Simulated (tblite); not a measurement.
C₅H₁₁BN₂.
SMILES with atom numbers: `[CH:1]#[C:2][B:3]([NH2:4])[NH:5][CH2:6][CH2:7][CH3:8]` (hydrogens: H9 on C1; H10, H11 on N4; H12 on N5; H13, H14 on C6; H15, H16 on C7; H17, H18, H19 on C8)

Computed with GFN2-xTB (tblite), gas phase: L-BFGS steps from a force-field or distance-geometry start until the largest atomic force falls under 0.01 eV/Å.

Step 61: E = -635.9274 eV
```
atom  x, y, z in Å  |  force x, y, z in eV/Å
C1     -1.7612    1.7061    1.5979    0.042   0.009   0.029
C2     -1.7900    0.7441    0.8773   -0.016   0.015   0.038
B3     -1.8055   -0.4343   -0.0973   -0.035   0.091  -0.013
N4     -3.0101   -0.7689   -0.7447    0.046   0.030   0.082
N5     -0.6131   -1.1320   -0.3586   -0.053  -0.119  -0.072
C6      0.6821   -0.8424    0.2094   -0.051  -0.021   0.013
C7      1.3680    0.3265   -0.5042    0.010   0.022  -0.009
C8      2.7878    0.5687   -0.0131    0.096   0.058   0.025
H9     -1.7146    2.5440    2.2348   -0.038  -0.043  -0.020
H10    -3.8742   -0.3018   -0.5453   -0.034   0.035   0.011
H11    -3.1154   -1.5369   -1.3793    0.038  -0.078  -0.079
H12    -0.5833   -1.7951   -1.1168   -0.020  -0.024   0.011
H13     0.5368   -0.5895    1.2620    0.072   0.039   0.056
H14     1.3156   -1.7339    0.1504    0.001  -0.002   0.012
H15     1.3709    0.1197   -1.5759    0.050   0.047  -0.056
H16     0.7683    1.2219   -0.3359   -0.047   0.002  -0.023
H17     2.8044    0.6425    1.0750    0.009  -0.027  -0.103
H18     3.1651    1.5064   -0.4220    0.029  -0.101   0.020
H19     3.4583   -0.2359   -0.3210   -0.099   0.066   0.075
```

Step 62: E = -635.9312 eV
```
atom  x, y, z in Å  |  force x, y, z in eV/Å
C1     -1.7597    1.7047    1.6030    0.015  -0.010   0.009
C2     -1.7914    0.7511    0.8713   -0.030   0.043   0.072
B3     -1.8090   -0.4273   -0.1012   -0.059   0.081  -0.024
N4     -3.0154   -0.7750   -0.7404    0.055   0.018   0.068
N5     -0.6152   -1.1200   -0.3656   -0.048  -0.150  -0.088
C6      0.6820   -0.8364    0.2011   -0.051  -0.037   0.015
C7      1.3735    0.3320   -0.5084   -0.013   0.002   0.002
C8      2.7922    0.5651   -0.0095    0.066   0.067   0.011
H9     -1.7236    2.5364    2.2479   -0.017  -0.026  -0.013
H10    -3.8843   -0.3146   -0.5432   -0.001   0.020   0.006
H11    -3.1125   -1.5481   -1.3719    0.029  -0.038  -0.048
H12    -0.5943   -1.7941   -1.1149    0.007  -0.009   0.023
H13     0.5428   -0.5873    1.2562    0.057   0.040   0.037
H14     1.3114   -1.7300    0.1381    0.008  -0.015   0.008
H15     1.3813    0.1275   -1.5813    0.039   0.057  -0.026
H16     0.7722    1.2260   -0.3361   -0.011   0.008  -0.050
H17     2.8005    0.6665    1.0755    0.007  -0.054  -0.065
H18     3.1859    1.4874   -0.4340    0.041  -0.057  -0.011
H19     3.4537   -0.2547   -0.2938   -0.095   0.059   0.073
```

Q: Estimate the geometry and energy of step 63. (The exact step hangs on the optimiser's Hessian estimate; all steps are aligned on step 62, rigid shifts and turns removed.)

A: E = -635.9347 eV, largest force 0.132 eV/Å
```
atom  x, y, z in Å  |  force x, y, z in eV/Å
C1     -1.7584    1.7029    1.6077   -0.014  -0.016   0.003
C2     -1.7955    0.7560    0.8680   -0.035   0.045   0.070
B3     -1.8144   -0.4201   -0.1051   -0.037   0.033  -0.016
N4     -3.0221   -0.7842   -0.7324    0.018   0.008   0.024
N5     -0.6197   -1.1109   -0.3716   -0.023  -0.114  -0.062
C6      0.6801   -0.8304    0.1921   -0.021  -0.023   0.008
C7      1.3788    0.3384   -0.5133   -0.014  -0.015   0.005
C8      2.7971    0.5623   -0.0055    0.012   0.051  -0.007
H9     -1.7318    2.5286    2.2590    0.002   0.008   0.010
H10    -3.8956   -0.3286   -0.5379    0.048  -0.010  -0.012
H11    -3.1081   -1.5551   -1.3708    0.014   0.019   0.004
H12    -0.6059   -1.7961   -1.1102    0.022  -0.015   0.005
H13     0.5502   -0.5828    1.2498    0.031   0.028   0.005
H14     1.3067   -1.7257    0.1244    0.006  -0.016   0.009
H15     1.3957    0.1387   -1.5879    0.013   0.053   0.011
H16     0.7784    1.2336   -0.3389    0.016  -0.003  -0.069
H17     2.7972    0.6892    1.0754    0.002  -0.058  -0.016
H18     3.2094    1.4670   -0.4465    0.045  -0.020  -0.031
H19     3.4481   -0.2737   -0.2636   -0.086   0.045   0.059
```

The energy changes by -0.0035 eV. The first-order estimate −F·Δx gives -0.0050 eV and the mean of the old and new forces, exact on a quadratic surface, -0.0035 eV. The step makes an angle of 79° with the force vector and moves no atom by more than 0.036 Å.

What follows is the cost of the whole relaxation. The run took 1.9 s wall on one thread of an Arm Neoverse N1, shared host with 64 logical CPUs at a one-minute load of 61.
